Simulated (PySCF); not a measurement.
The numbers below are computed, except where a source is named.
ZnSiH3S

ZnSiH3S is a small molecule (built as: end group SiH2), neutral, doublet. The structure, one conformer, was relaxed in the gas phase by PBE0-D3(BJ)/def2-SVP. No frequency run checks that it is a minimum.

SMILES: [SiH2][Zn][SH]

```tsv
atom	x (Å)	y (Å)	z (Å)
S1	1.417	1.192	-2.205
Zn2	0.146	0.328	-0.648
Si3	-1.320	-0.564	0.928
H4	2.548	0.919	-1.514
H5	-1.469	0.134	2.245
H6	-1.300	-2.041	1.171
```

EPR values by unrestricted PBE0, IGLO-III on S Si, def2-TZVP-core on Zn, pcH-1 on H (-core: s and p functions uncontracted, three tight s functions added).

Task: Predict g and the largest hyperfine couplings. Where does the spin sit?

Result: g = 1.9996, 2.0016, 2.0046. The spin sits on Si3 (102 %, bonded to 1 Zn + 2 H) by Mulliken populations.
| atom | isotope | isotropic (MHz) | dipolar, principal values (MHz) |
| --- | --- | --- | --- |
| Si3 | 29Si | -275.7 | -161.0, 79.7, 81.3 |
| H6 | 1H | -22.2 | -10.5, 2.6, 7.9 |
| H5 | 1H | -22.1 | -10.5, 2.6, 7.9 |
| Zn2 | 67Zn | 11.2 | -5.8, -3.6, 9.4 |
| H4 | 1H | 2.9 | -0.9, -0.7, 1.6 |
| S1 | 33S | -1.6 | -1.0, -0.8, 1.8 |

Task: How do the isotropic couplings move with BHandHLYP?

Result: Si3 -275.7 to -309.8 MHz, H6 -22.2 to -11.8 MHz, H5 -22.1 to -11.7 MHz, Zn2 11.2 to 21.1 MHz.

Hyperfine couplings lack scalar relativity, which matters from Cu on.

Timing: of two timed runs behind this (inputs of 6 atoms), the shorter needed 95 s of wall time and the longer 98 s, on one thread of Arm Neoverse N1. The hosts were shared with other jobs, which can slow a run.
